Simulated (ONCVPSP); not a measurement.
**Building the ONCV potential for iron (Fe) (PBE, scalar-relativistic).**

iron (Fe), optimised norm-conserving Vanderbilt (ONCV), made with ONCVPSP 4.0.1 (PBE, scalar-relativistic). Core [Ar], reference 3d7 4s1. Waves: 4s: rc 2.35 bohr, ncon 4, nbas 7, qcut 2.8 1/bohr, 2 projectors, debl 2.1 Ha; p scattering state at 0.07 Ha: rc 2.00 bohr, ncon 4, nbas 8, qcut 4 1/bohr, 2 projectors, debl 3.9 Ha; 3d: rc 0.90 bohr, ncon 4, nbas 7, qcut 9 1/bohr, 3 projectors, debl 3.9 Ha. Local part: polynomial inside 0.60 bohr (lpopt 1, dvloc0 1 Ha). Core correction: Teter function, fcfact 2.5, rcfact 1.5.

All-electron outer shells of the reference configuration (PBE, scalar-relativistic, ld1.x):

```
shell  level (eV)  outermost node (bohr)  outermost maximum (bohr)
   3p      -55.64                   0.30                      0.72
   4s       -4.25                   1.01                      2.53
   3d       -3.81                      –                      0.73
```

What the tests gave:

```json
{"Cutoffs needed": "215 Ha and 287 Ha (the cutoffs (Ha) at which the residual kinetic energy of the hardest occupied pseudo-wave falls to 1 and 0.1 mHa per electron)", "Ghost test": "ghosts flagged at negative energy: s at -222.1 eV, d at -15.5 eV; GHOST(+) flagged for p at 23.7 eV; a true bound ghost makes a file unfit for plane-wave use", "Configuration tests": "1 of 4 tests not solved or not reliable", "rms error of d²Exc/dni dnj": "9.58 mHa without and 5.71 mHa with the model core"}
```

Generation and tests took about 6.2 s on one core of a shared server CPU.
